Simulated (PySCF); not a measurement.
H₃ClSiTe (SMILES [SiH3][Te]Cl), singlet, geometry from GFN2-xTB (core potentials on Te); PBE0/def2-SVP, IEF-PCM(toluene) (PySCF).

Here is a job for PySCF.
```python
from pyscf import gto, scf, dft, solvent

mol = gto.Mole()
mol.atom = '''
    Te   -0.02326747   -0.08354989    0.66181763
    Cl   -0.99873751   -1.35438288   -1.06524320
    Si    1.03228944    1.55203614   -0.91240981
    H     2.01284786    0.91040919   -1.78191324
    H     1.69075163    2.49758987   -0.02145143
    H     0.03279420    2.23259792   -1.72828070
'''
mol.basis = 'def2-svp'
mol.ecp = {'Te': 'def2-svp'}
mol.verbose = 4
mol.build()

mf = dft.RKS(mol)
mf.xc = 'pbe0'
mf = mf.PCM()
mf.with_solvent.method = 'IEF-PCM'
mf.with_solvent.eps = 2.3741
mf.kernel()
```

Problem. Write the output that PySCF gives for this input, abridged.

Solution. 
```
PySCF version 2.14.0

[INPUT] verbose = 4
[INPUT] num. atoms = 6
[INPUT] num. electrons = 58
[INPUT] charge = 0
[INPUT] spin (= nelec alpha-beta = 2S) = 0
[INPUT] symmetry False subgroup None
[INPUT] Mole.unit = angstrom
[INPUT] Symbol           X                Y                Z      unit          X                Y                Z       unit  Magmom
[INPUT]  1 Te    -0.023267470000  -0.083549890000   0.661817630000 AA   -0.043969145912  -0.157886409838   1.250654065109 Bohr   0.0
[INPUT]  2 Cl    -0.998737510000  -1.354382880000  -1.065243200000 AA   -1.887340364230  -2.559412711000  -2.013017904055 Bohr   0.0
[INPUT]  3 Si     1.032289440000   1.552036140000  -0.912409810000 AA    1.950744322881   2.932923240027  -1.724204654266 Bohr   0.0
[INPUT]  4 H      2.012847860000   0.910409190000  -1.781913240000 AA    3.803731185817   1.720424030387  -3.367328001336 Bohr   0.0
[INPUT]  5 H      1.690751630000   2.497589870000  -0.021451430000 AA    3.195057525362   4.719760825788  -0.040537327680 Bohr   0.0
[INPUT]  6 H      0.032794200000   2.232597920000  -1.728280700000 AA    0.061972056474   4.218998615074  -3.265977189372 Bohr   0.0

nuclear repulsion = 232.284527887603
number of shells = 35
number of NR pGTOs = 154
number of NR cGTOs = 77
basis = def2-svp
ecp = {'Te': 'def2-svp'}

******** <class 'pyscf.solvent._attach_solvent.PCMRKS'> ********
method = PCMRKS
initial guess = minao
damping factor = 0
level_shift factor = 0
DIIS = <class 'pyscf.scf.diis.CDIIS'>
diis_start_cycle = 1
diis_space = 8
diis_damp = 0
SCF conv_tol = 1e-09
SCF conv_tol_grad = None
SCF max_cycles = 50
direct_scf = True
direct_scf_tol = 1e-13
XC library pyscf.dft.libxc version 7.1.2
    S. Lehtola, C. Steigemann, M. J. T. Oliveira, and M. A. L. Marques,  SoftwareX 7, 1–5 (2018)
XC functionals = pbe0
    C. Adamo and V. Barone,  J. Chem. Phys. 110, 6158 (1999)
    M. Ernzerhof and G. E. Scuseria,  J. Chem. Phys. 110, 5029 (1999)
radial grids:
    Treutler-Ahlrichs [JCP 102, 346 (1995); DOI:10.1063/1.469408] (M4) radial grids

becke partition: Becke, JCP 88, 2547 (1988); DOI:10.1063/1.454033
pruning grids: <function nwchem_prune>
grids dens level: 3
symmetrized grids: False
atomic radii adjust function: <function treutler_atomic_radii_adjust>
small_rho_cutoff = 0
******** <class 'pyscf.solvent.pcm.PCM'> (In testing) ********

WARN: PCM is an experimental feature. It is still in testing.
Features and APIs may be changed in the future.

lebedev_order = 29 (302 grids per sphere)
eps = 2.3741
frozen = False
Set gradient conv threshold to 3.16228e-05
Initial guess from minao.
tot grids = 89448
PCM E_diel = -0.151517804195311
Solvent Energy = -0.151517804195311
init E= -991.436446714117
  HOMO = -0.521324993490609  LUMO = -0.517030384428699  gap/eV = 0.11686
PCM E_diel = -0.145569853630992
Solvent Energy = -0.145569853630992
cycle= 1 E= -1016.44694926533  delta_E=  -25  |g|= 2.94  |ddm|= 8.48
  HOMO = -0.108862119226315  LUMO = -0.0843978061346699  gap/eV = 0.66571
PCM E_diel = -0.791938347708034
Solvent Energy = -0.791938347708034
cycle= 2 E= -1012.12367167808  delta_E= 4.32  |g|= 3.78  |ddm|= 13.2
  HOMO = -0.223871195569638  LUMO = -0.122986414103323  gap/eV = 2.74521
PCM E_diel = -0.014570477808674
Solvent Energy = -0.014570477808674
cycle= 3 E= -1018.87281104592  delta_E= -6.75  |g|= 0.545  |ddm|= 11.6
  HOMO = -0.227798372564585  LUMO = -0.0882789738730444  gap/eV = 3.79652
PCM E_diel = -0.00225065288575002
Solvent Energy = -0.00225065288575002
cycle= 4 E= -1018.99757422923  delta_E= -0.125  |g|= 0.274  |ddm|=  1.4
  HOMO = -0.230840712762266  LUMO = -0.0857597111900361  gap/eV = 3.94786
PCM E_diel = -0.00214926366576154
Solvent Energy = -0.00214926366576154
cycle= 5 E= -1019.02744119917  delta_E= -0.0299  |g|= 0.0665  |ddm|= 0.537
  HOMO = -0.237223003924051  LUMO = -0.0890709452547043  gap/eV = 4.03142
PCM E_diel = -0.00168766179590961
Solvent Energy = -0.00168766179590961
cycle= 6 E= -1019.02904320825  delta_E= -0.0016  |g|= 0.0158  |ddm|= 0.105
  HOMO = -0.237493143004308  LUMO = -0.0899976455388227  gap/eV = 4.01356
PCM E_diel = -0.00187062632745325
Solvent Energy = -0.00187062632745325
cycle= 7 E= -1019.02911581292  delta_E= -7.26e-05  |g|= 0.00724  |ddm|= 0.0339
  HOMO = -0.237183247298297  LUMO = -0.0893696909564099  gap/eV = 4.02221
PCM E_diel = -0.00181671564307139
Solvent Energy = -0.00181671564307139
cycle= 8 E= -1019.02913219903  delta_E= -1.64e-05  |g|= 0.000833  |ddm|= 0.0105
  HOMO = -0.237142437686806  LUMO = -0.0893377944144618  gap/eV = 4.02197
PCM E_diel = -0.00181850848029137
Solvent Energy = -0.00181850848029137
cycle= 9 E= -1019.02913246153  delta_E= -2.62e-07  |g|= 0.000149  |ddm|= 0.00118
  HOMO = -0.237142368588962  LUMO = -0.0893372585534138  gap/eV = 4.02198
PCM E_diel = -0.00181730515967236
Solvent Energy = -0.00181730515967236
cycle= 10 E= -1019.02913247194  delta_E= -1.04e-08  |g|= 3.53e-05  |ddm|= 0.000289
  HOMO = -0.237142978208389  LUMO = -0.0893385142256449  gap/eV = 4.02196
PCM E_diel = -0.00181740304919779
Solvent Energy = -0.00181740304919779
cycle= 11 E= -1019.02913247243  delta_E= -4.87e-10  |g|= 8.31e-06  |ddm|= 6.97e-05
  HOMO = -0.237141502032642  LUMO = -0.0893373815015011  gap/eV = 4.02195
PCM E_diel = -0.00181745419693015
Solvent Energy = -0.00181745419693015
Extra cycle  E= -1019.02913247245  delta_E= -1.55e-11  |g|= 7.72e-06  |ddm|= 2.46e-05
converged SCF energy = -1019.02913247245
```
